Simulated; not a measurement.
Values are calculated unless marked as measured or tabulated.
Species: Rn52+. Configuration: [Ar] 3d10 4s2 4p4 (the NIST ground configuration). Code: a radial shooting solver on a logarithmic mesh with Libxc functionals. Model: Dirac Kohn-Sham, PBE, spin-unpolarised, spherical densities, finite nucleus; open shells are shared between the two j in proportion to 2j + 1; Fermi nuclear charge, rms radius 5.6915 fm.

Normalised radial functions P(r) = r R(r) (large component), r in bohr:

r            3p1/2   3d5/2    4p3/2
0.0006575   0.0473  0.0000   0.0026
0.0007413   0.0530  0.0000   0.0033
0.0008358   0.0594  0.0000   0.0041
0.0009424   0.0666  0.0000   0.0051
0.001063    0.0748  0.0001   0.0064
0.001188    0.0835  0.0001   0.0079
0.00134     0.0941  0.0001   0.0098
0.001511    0.1061  0.0001   0.0123
0.001703    0.1200  0.0002   0.0153
0.001921    0.1359  0.0003   0.0190
0.002165    0.1541  0.0004   0.0236
0.002442    0.1752  0.0006   0.0293
0.002753    0.1994  0.0008   0.0363
0.003104    0.2274  0.0012   0.0449
0.0035      0.2596  0.0016   0.0554
0.003914    0.2941  0.0022   0.0673
0.004413    0.3365  0.0031   0.0826
0.004976    0.3851  0.0044   0.1012
0.00561     0.4407  0.0061   0.1235
0.006326    0.5041  0.0085   0.1503
0.007132    0.5759  0.0119   0.1820
0.008042    0.6567  0.0164   0.2194
0.009067    0.7467  0.0227   0.2630
0.01022     0.8460  0.0313   0.3134
0.01153     0.9537  0.0429   0.3707
0.013       1.0687  0.0586   0.4350
0.01454     1.1802  0.0781   0.5007
0.01639     1.3009  0.1056   0.5761
0.01848     1.4175  0.1419   0.6545
0.02083     1.5231  0.1894   0.7328
0.02349     1.6086  0.2508   0.8062
0.02649     1.6629  0.3293   0.8685
0.02986     1.6731  0.4281   0.9118
0.03367     1.6252  0.5506   0.9271
0.03796     1.5053  0.6997   0.9040
0.0428      1.3009  0.8773   0.8324
0.04788     1.0265  1.0690   0.7140
0.05398     0.6410  1.3001   0.5268
0.06086     0.1677  1.5522   0.2774
0.06862    -0.3750  1.8158  -0.0256
0.07737    -0.9562  2.0764  -0.3631
0.08724    -1.5331  2.3154  -0.7041
0.09836    -2.0548  2.5108  -1.0066
0.1109     -2.4686  2.6395  -1.2212
0.125      -2.7284  2.6806  -1.2981
0.141      -2.8045  2.6199  -1.1972
0.159      -2.6917  2.4537  -0.9001
0.1778     -2.4355  2.2115  -0.4574
0.2005     -2.0433  1.8803   0.1463
0.226      -1.5906  1.5075   0.8009
0.2548     -1.1422  1.1320   1.4006
0.2873     -0.7512  0.7898   1.8412
0.324      -0.4483  0.5074   2.0479
0.3653     -0.2402  0.2968   1.9981
0.4118     -0.1140  0.1562   1.7310
0.4643     -0.0473  0.0730   1.3346
0.5236     -0.0169  0.0298   0.9125
0.5856     -0.0055  0.0113   0.5703
0.6603     -0.0014  0.0034   0.3012
0.7444     -0.0003  0.0008   0.1366
0.8394     0.0000  0.0002   0.0523
0.9464     0.0000  0.0000   0.0166
1.067      0.0000  0.0000   0.0043

3p1/2: eigenvalue -6794.6 eV, 1 radial node at r = 0.0633 bohr, <r> = 0.151 bohr, 90 % of the charge inside 0.227 bohr. 3d5/2: eigenvalue -5546.2 eV, 0 radial nodes, <r> = 0.149 bohr, 90 % of the charge inside 0.229 bohr. 4p3/2: eigenvalue -3052.5 eV, 2 radial nodes at r = 0.0680, 0.195 bohr, <r> = 0.338 bohr, 90 % of the charge inside 0.481 bohr.

Run time: the run behind this needed 0.14 s of wall time on one thread (processor not recorded).
